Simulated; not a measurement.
Consider the germylene formation by 1,1-elimination: `C=[CH][GeH2][Cl]` → `C=CCl` + `[GeH2]`.

Program: an electronic-structure code. Geometries: PBE0-D4/def2-TZVP. ΔE: electronic, gas phase. CCSD(T)/CBS is the MP2 limit (def2-TZVPP, def2-QZVPP) plus CCSD(T) − MP2 in def2-TZVPP, frozen cores. This one scheme is used for every species. Functionals use def2-TZVPP. B3LYP here is the variant with VWN-RPA as its local correlation; programs differ in this. For Ge outer-core shells are correlated without core-valence functions, which leaves a few kJ/mol of doubt a bond. Scalar relativity is left out up to krypton. Each species was taken in one conformer, which may not be the lowest.

```csv
level,ΔE (eV),difference from CCSD(T)/CBS
LDA (SPW92),3.14,0.12
PBE-D4,2.84,-0.18
revPBE-D4,2.76,-0.26
BLYP-D4,2.63,-0.39
r2SCAN-D4,3.08,0.06
B97M-V,3.01,-0.01
PBE0-D4,3.01,-0.01
B3LYP-D4,2.80,-0.22
r2SCANh-D4,3.11,0.09
r2SCAN0-D4,3.15,0.13
BHLYP-D4,3.00,-0.02
CAM-B3LYP-D4,2.91,-0.11
ωB97X-V,3.04,0.02
ωB97M-V,2.91,-0.11
PBE,2.76,-0.26
revPBE,2.58,-0.44
BLYP,2.45,-0.57
r2SCAN,3.06,0.04
PBE0,2.93,-0.09
B3LYP,2.65,-0.37
r2SCANh,3.08,0.06
r2SCAN0,3.12,0.10
BHLYP,2.86,-0.16
CAM-B3LYP,2.83,-0.19
LC-ωPBE,3.10,0.08
RPA@PBE/def2-TZVPP,2.87,-0.15
HF/def2-SVP,2.92,-0.10
MP2/def2-SVP,3.14,0.12
CCSD/def2-SVP,2.88,-0.14
CCSD(T)/def2-SVP,2.90,-0.12
HF/def2-TZVPP,2.85,-0.17
MP2/def2-TZVPP,3.27,0.25
SCS-MP2/def2-TZVPP,3.10,0.08
CCSD/def2-TZVPP,3.03,0.01
CCSD(T)/def2-TZVPP,3.06,0.04
HF/def2-QZVPP,2.83,-0.19
MP2/def2-QZVPP,3.24,0.22
SCS-MP2/def2-QZVPP,3.08,0.06
MP2/CBS(def2),3.23,0.21
CCSD/CBS(def2),2.99,-0.03
CCSD(T)/CBS,3.02,0
```

Largest T1 diagnostic among the species: 0.012.

In def2-TZVPP, CCSD(T) changes the Hartree–Fock value by +0.21 eV (the triples alone add +0.03 eV) and MP2 changes it by +0.42 eV. From r2SCAN to r2SCAN0 (25 % exact exchange), in def2-TZVPP and without D4, ΔE moves by +0.06 eV. At CCSD(T), def2-SVP lies −0.12 eV from the extrapolated value and def2-TZVPP +0.04 eV.

CCSD(T)/CBS has its own doubt, a few kJ/mol and more with outer-core shells, so smaller differences from it don't rank the levels.

Wall times of runs on species here (3 to 9 atoms): BLYP-D4/def2-TZVPP single point (3 runs), 0.45 to 0.9 s each on 2 to 4 threads; PBE-D4/def2-TZVPP single point (3 runs), 0.55 to 1.1 s each on 2 to 4 threads; LC-wPBE/def2-TZVPP single point (2 runs), 0.55 to 1.3 s each on 4 threads; r2SCAN-D4/def2-TZVPP single point (3 runs), 0.9 to 1.9 s each on 2 to 4 threads; PBE0-D4/def2-TZVP relaxation (3 runs), 2.7 to 30 s each on 2 to 4 threads; CCSD(T)/def2-QZVPP single point (2 runs), 6.5 to 41 s each on 2 to 4 threads. The processor was Intel Xeon Platinum 8488C (where recorded). Some hosts were shared with other jobs. The program was a development build.
